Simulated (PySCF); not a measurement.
CH₄OSSe. Atoms are numbered in the order given.

```xyz
8

Se    -0.4391    -0.1237     0.7564
O     -1.6814     1.0685     0.0900
H     -1.4508     1.9267     0.5022
S      1.3326     0.1359    -0.5061
C      0.9636    -0.8743    -1.9922
H      0.7974    -1.9333    -1.7189
H      1.8524    -0.7955    -2.6507
H      0.0799    -0.4680    -2.5186
```
Charge 0, spin multiplicity 1.

Geometry optimised at PBE-D3(BJ)/def2-SVP. The structure was generated by enumeration, and PubChem lists no compound with its InChIKey, so it may never have been made. One conformer was computed; it need not be the lowest.

These are PBE/def2-TZVP (PySCF) values and carry that method's errors.

Atomic charges (e):

```json
[
 {"atom": "Se1", "meta-Löwdin": "___", "Löwdin": "0.11", "Mulliken": "0.13"},
 {"atom": "O2", "meta-Löwdin": "___", "Löwdin": "-0.31", "Mulliken": "-0.46"},
 {"atom": "H3", "meta-Löwdin": "0.34", "Löwdin": "0.15", "Mulliken": "0.31"},
 {"atom": "S4", "meta-Löwdin": "-0.01", "Löwdin": "0.25", "Mulliken": "-0.10"},
 {"atom": "C5", "meta-Löwdin": "-0.41", "Löwdin": "-0.55", "Mulliken": "-0.33"},
 {"atom": "H6", "meta-Löwdin": "___", "Löwdin": "0.11", "Mulliken": "0.14"},
 {"atom": "H7", "meta-Löwdin": "___", "Löwdin": "0.12", "Mulliken": "0.14"},
 {"atom": "H8", "meta-Löwdin": "___", "Löwdin": "0.11", "Mulliken": "0.15"}
]
```

Question: Complete the blanks. (An estimate is asked for; the answer gives what the named calculation found.)

Answer: 
- Se1, meta-Löwdin: 0.31
- O2, meta-Löwdin: -0.63
- H6, meta-Löwdin: 0.13
- H7, meta-Löwdin: 0.14
- H8, meta-Löwdin: 0.14

Computed Mayer and Wiberg (Löwdin basis) orders of the bonds:
```json
[
 {"bond": "Se1–O2", "Mayer": "0.99", "Wiberg": "1.53"},
 {"bond": "O2–H3", "Mayer": "0.89", "Wiberg": "1.07"},
 {"bond": "Se1–S4", "Mayer": "1.31", "Wiberg": "1.76"},
 {"bond": "S4–C5", "Mayer": "1.01", "Wiberg": "1.49"},
 {"bond": "C5–H6", "Mayer": "0.96", "Wiberg": "0.94"},
 {"bond": "C5–H7", "Mayer": "0.94", "Wiberg": "0.93"},
 {"bond": "C5–H8", "Mayer": "0.95", "Wiberg": "0.94"}
]
```
